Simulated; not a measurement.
Reaction (ligand exchange at the Si–C bond): `N[SiH](F)C[SiH3]` + `CBO` → `CBO[SiH](N)F` + `C[SiH3]`

Program: an electronic-structure code. Geometries: PBE0-D4/def2-TZVP. ΔE: electronic, gas phase. CBS: MP2 limit from def2 TZ/QZ plus the TZ coupled-cluster correction, frozen cores. This one scheme is used for every species. DFT in def2-TZVPP. Each species was taken in one conformer, which may not be the lowest.

CCSD(T)/CBS gives -96.2 kJ/mol.

**Question.** Another level gave -100.2 kJ/mol. Which?
A. SCS-MP2/def2-TZVPP
B. HF/def2-TZVPP
C. ωB97X-V/def2-TZVPP
D. PBE0/def2-TZVPP

**Answer.** A. SCS-MP2/def2-TZVPP -100.2, ωB97X-V -94.5, HF/def2-TZVPP -121.0, PBE0 -90.3 kJ/mol.

Largest T1 diagnostic among the species: 0.012.

From PBE to PBE0 (25 % exact exchange), in def2-TZVPP and without D4, ΔE moves by −4.8 kJ/mol. The D4 term adds +4.9 kJ/mol with B3LYP and +2.7 kJ/mol with PBE0; it sums over pairs of atoms, weighted by their polarisabilities, and B3LYP, whose exchange is more repulsive, gets the larger term.

B3LYP here is the variant with VWN-RPA as its local correlation; programs differ in this.

CCSD(T)/CBS has its own doubt, a few kJ/mol and more with outer-core shells, so smaller differences from it don't rank the levels.

Wall times of runs on species here: PBE0-D4/def2-TZVP vibrational analysis (2 runs), 18 to 39 s each. They ran on 2 to 4 threads of Arm Neoverse V2 (where recorded). Some shared hosts; development build.
